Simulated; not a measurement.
The numbers below are computed, except where a source is named.
Ce32+, 26 electrons, occupied as [Ar] 3d8.

Code: a radial shooting solver on a logarithmic mesh with Libxc functionals. Model: Dirac Kohn-Sham, relativistic LDA (MacDonald-Vosko exchange, VWN5 correlation), spin-unpolarised, spherical densities, finite nucleus; open shells fill j = l - 1/2 first; Fermi nuclear charge, rms radius 4.8771 fm.

Energy parts (eV):
part                      energy
total                 -223820.87
kinetic                240314.11
electron-nucleus      -509279.10
Hartree                 49084.19
exchange-correlation    -3940.07

Orbitals (lengths in bohr, moments of r in powers of bohr; <r^-3> diverges for s and p1/2):
orbital	occ.	eigenvalue (eV)	<r^2>	<r^-3>
1s1/2	2	-41299.92	0.0008270	-
2s1/2	2	-7688.664	0.01299	-
2p1/2	2	-7347.692	0.009500	-
2p3/2	4	-6902.512	0.01074	7088
3s1/2	2	-2543.376	0.08348	-
3p1/2	2	-2401.449	0.07759	-
3p3/2	4	-2306.540	0.08397	1556
3d3/2	4	-2065.296	0.06626	260.8
3d5/2	4	-2044.035	0.06799	237.6

The highest occupied level is 3d5/2 at -2044.0 eV. Summed over all electrons, <r^2> = 1.285 bohr^2, which gives a Langevin (diamagnetic) susceptibility term of -1.02 x 10^-6 cm^3/mol. For comparison, the ionisation energy in NIST's Atomic Spectra Database is 2087 eV (theoretical). In exact Kohn-Sham theory the highest level is minus the ionisation energy, but local and semilocal functionals leave it too shallow, through self-interaction and a potential that decays too fast; potentials with the right tail come closer. The electron density at the nucleus is 3.768e+05 e/bohr^3. The density falls to 0.001 e/bohr^3 at r = 0.85 bohr.

Beside tabulated values, note that spin-unpolarised runs miss the spin-polarisation part of the exchange energy of open shells.

Cost: the calculation behind this took 0.08 s of wall time on one thread (processor not recorded).
